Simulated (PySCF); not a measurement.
$^{29}$Si chemical shifts

Calculated, not measured (PySCF 2.14.0 with density-fitted response routines): GFN2-xTB geometry, GIAO PBE0/pcSseg-1 shieldings. A single conformation, one averaged value for each set of equivalent atoms, no solvent, non-relativistic.

Shieldings were converted by a linear fit to measured shifts: $^{29}$Si (scatter 8.9 ppm rms, 25.8 ppm with the 6 outliers that the fit left out vs TMS, solution or neat liquid). A few per cent of atoms miss by over 2 rms, more outside the fitted compound classes.

(1) Give the $^{29}$Si shifts of `C[C@@H]1[SiH2]SC[C@]1(F)C[SiH3]`, `C/C=C\[C@H](F)[SiH2]SC[SiH3]`.

(2) Order these by $^{29}$Si shift, lowest first.
A. C=C1C=C(C)[SiH2]C1
B. C[C@@]1(C=O)CC=C[SiH2]S1
C. C=C(C)C#CC[SiH3]
D. C=CCC[Si@@H](C)C(C)C

Answers

(1) 
| compound | environment | δ (ppm) |
| --- | --- | --- |
| [CH3:1][C@@H:2]1[SiH2:3][S:4][CH2:5][C@:6]1([F:7])[CH2:8][SiH3:9] | Si3: silicon bonded to C, S, 2 H, in a 5-membered ring | -18.7 |
| [CH3:1][C@@H:2]1[SiH2:3][S:4][CH2:5][C@:6]1([F:7])[CH2:8][SiH3:9] | Si9: silicon bonded to C, 3 H | -73.9 |
| [CH3:1]/[CH:2]=[CH:3]\[C@H:4]([F:5])[SiH2:6][S:7][CH2:8][SiH3:9] | Si6: silicon bonded to C, S, 2 H | -32.5 |
| [CH3:1]/[CH:2]=[CH:3]\[C@H:4]([F:5])[SiH2:6][S:7][CH2:8][SiH3:9] | Si9: silicon bonded to C, 3 H | -62.6 |

(2) C (-64.2 ppm, silicon bonded to C, 3 H), B (-47.2 ppm, silicon bonded to C, S, 2 H, in a 6-membered ring), A (-33.3 ppm, silicon bonded to 2 C, 2 H, in a 5-membered ring), D (-10.5 ppm, silicon bonded to 3 C, H).

Run times: 6 timed runs behind this (PBE0/pcSseg-1 NMR shielding; inputs of 17 to 27 atoms) took 52 s to 2.6 min of wall time each (median 2 min), on one thread of Arm Neoverse N1 or Intel Xeon at 2.5 GHz (where recorded). Some hosts were shared with other jobs, which can slow a run.
